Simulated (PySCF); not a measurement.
niobium atom (Nb), sextet (core potentials on Nb); PBE0/def2-TZVP, ddCOSMO(water) (PySCF).

Here is a job for PySCF.
```python
from pyscf import gto, scf, dft, solvent

mol = gto.M(
    atom='''
Nb    0.00000000    0.00000000    0.00000000
''',
    basis='def2-tzvp',
    ecp={'Nb': 'def2-tzvp'},
    spin=5,
    verbose=4,
)

mf = dft.UKS(mol)
mf.xc = 'pbe0'
mf = mf.ddCOSMO()
mf.with_solvent.eps = 78.3553
mf.kernel()
mf.analyze()
```

The log (banner, timings and long lists left out):

```
PySCF version 2.14.0

[INPUT] verbose = 4
[INPUT] num. atoms = 1
[INPUT] num. electrons = 13
[INPUT] charge = 0
[INPUT] spin (= nelec alpha-beta = 2S) = 5
[INPUT] symmetry False subgroup None
[INPUT] Mole.unit = angstrom
[INPUT] Symbol           X                Y                Z      unit          X                Y                Z       unit  Magmom
[...]
nuclear repulsion = 0
number of shells = 14
number of NR pGTOs = 60
number of NR cGTOs = 40
basis = def2-tzvp
ecp = {'Nb': 'def2-tzvp'}

******** <class 'pyscf.solvent._attach_solvent.ddCOSMOUKS'> ********
method = ddCOSMOUKS
initial guess = minao
damping factor = 0
level_shift factor = 0
DIIS = <class 'pyscf.scf.diis.CDIIS'>
diis_start_cycle = 1
diis_space = 8
diis_damp = 0
SCF conv_tol = 1e-09
SCF conv_tol_grad = None
SCF max_cycles = 50
direct_scf = True
direct_scf_tol = 1e-13
number electrons alpha = 9  beta = 4
XC library pyscf.dft.libxc version 7.1.2
    S. Lehtola, C. Steigemann, M. J. T. Oliveira, and M. A. L. Marques,  SoftwareX 7, 1–5 (2018)
XC functionals = pbe0
    C. Adamo and V. Barone,  J. Chem. Phys. 110, 6158 (1999)
    M. Ernzerhof and G. E. Scuseria,  J. Chem. Phys. 110, 5029 (1999)
radial grids:
    Treutler-Ahlrichs [JCP 102, 346 (1995); DOI:10.1063/1.469408] (M4) radial grids

becke partition: Becke, JCP 88, 2547 (1988); DOI:10.1063/1.454033
pruning grids: <function nwchem_prune>
grids dens level: 3
symmetrized grids: False
atomic radii adjust function: <function treutler_atomic_radii_adjust>
small_rho_cutoff = 0
******** <class 'pyscf.solvent.ddcosmo.ddCOSMO'> ********
lebedev_order = 17 (110 grids per sphere)
lmax = 6
eta = 0.1
eps = 78.3553
frozen = False
equilibrium_solvation = False
radial grids:
    Treutler-Ahlrichs [JCP 102, 346 (1995); DOI:10.1063/1.469408] (M4) radial grids

becke partition: Becke, JCP 88, 2547 (1988); DOI:10.1063/1.454033
pruning grids: <function nwchem_prune>
grids dens level: 3
symmetrized grids: False
atomic radii adjust function: <function treutler_atomic_radii_adjust>
Set gradient conv threshold to 3.16228e-05
tot grids = 22440
tot grids = 22438
ddCOSMO E_diel = -0.18749546542843
Solvent Energy = -0.18749546542843
init E= -50.7843080724744

ddCOSMO E_diel = -0.000117186275460565
Solvent Energy = -0.000117186275460565
cycle= 1 E= -56.2037100769226  delta_E= -5.42  |g|= 1.05  |ddm|= 3.09

ddCOSMO E_diel = -0.463610914514207
Solvent Energy = -0.463610914514207
cycle= 2 E= -55.2241068777678  delta_E= 0.98  |g|= 1.35  |ddm|= 3.26
[...]
cycle= 13 E= -56.8312858690313  delta_E= -2.07e-08  |g|= 2.26e-06  |ddm|= 0.000993
ddCOSMO E_diel = -0.0137549494238965
Solvent Energy = -0.0137549494238965
cycle= 14 E= -56.8312858690987  delta_E= -6.74e-11  |g|= 1.8e-06  |ddm|= 3.07e-05
ddCOSMO E_diel = -0.0137549463761578
Solvent Energy = -0.0137549463761578
Extra cycle  E= -56.8312858691377  delta_E= -3.9e-11  |g|= 1.8e-06  |ddm|= 9.4e-06
converged SCF energy = -56.8312858691377  <S^2> = 8.7511464  2S+1 = 6.0003821
**** SCF Summaries ****
Total Energy =                         -56.831285869137652
Nuclear Repulsion Energy =               0.000000000000000
One-electron Energy =                  -96.230485529093386
Two-electron Energy =                   39.412954606331894
Two-electron Coulomb Energy =           46.284494769807736
DFT Exchange-Correlation Energy =       -6.871540163475839
**** MO energy ****
                             alpha | beta                alpha | beta
[...]
spin_pop of  0 Nb 4s        0.00188
spin_pop of  0 Nb 5s        0.97031
spin_pop of  0 Nb 6s        0.00170
spin_pop of  0 Nb 7s       -0.00003
spin_pop of  0 Nb 8s        0.00179
spin_pop of  0 Nb 9s        0.00401
spin_pop of  0 Nb 4px       0.00669
spin_pop of  0 Nb 4py      -0.01059
spin_pop of  0 Nb 4pz      -0.01322
spin_pop of  0 Nb 5px      -0.00918
spin_pop of  0 Nb 5py       0.00416
spin_pop of  0 Nb 5pz       0.00510
spin_pop of  0 Nb 6px       0.00062
spin_pop of  0 Nb 6py       0.00289
spin_pop of  0 Nb 6pz       0.00370
spin_pop of  0 Nb 7px       0.00185
spin_pop of  0 Nb 7py       0.00358
spin_pop of  0 Nb 7pz       0.00441
spin_pop of  0 Nb 4dxy      0.27544
spin_pop of  0 Nb 4dyz      0.27463
spin_pop of  0 Nb 4dz^2     0.20656
spin_pop of  0 Nb 4dxz      0.23172
spin_pop of  0 Nb 4dx2-y2    0.69530
spin_pop of  0 Nb 5dxy      0.60226
spin_pop of  0 Nb 5dyz      0.59549
spin_pop of  0 Nb 5dz^2     0.44427
spin_pop of  0 Nb 5dxz      0.49648
spin_pop of  0 Nb 5dx2-y2    0.00048
spin_pop of  0 Nb 6dxy      0.05778
spin_pop of  0 Nb 6dyz      0.05536
spin_pop of  0 Nb 6dz^2     0.04010
spin_pop of  0 Nb 6dxz      0.04409
spin_pop of  0 Nb 6dx2-y2    0.00039
spin_pop of  0 Nb 4f-3     -0.00001
spin_pop of  0 Nb 4f-2     -0.00001
spin_pop of  0 Nb 4f-1      0.00000
spin_pop of  0 Nb 4f+0     -0.00001
spin_pop of  0 Nb 4f+1      0.00001
spin_pop of  0 Nb 4f+2     -0.00000
spin_pop of  0 Nb 4f+3      0.00001
In total             9.00000 | 4.00000
Dipole moment(X, Y, Z, Debye):  0.00000,  0.00000, -0.00000
```
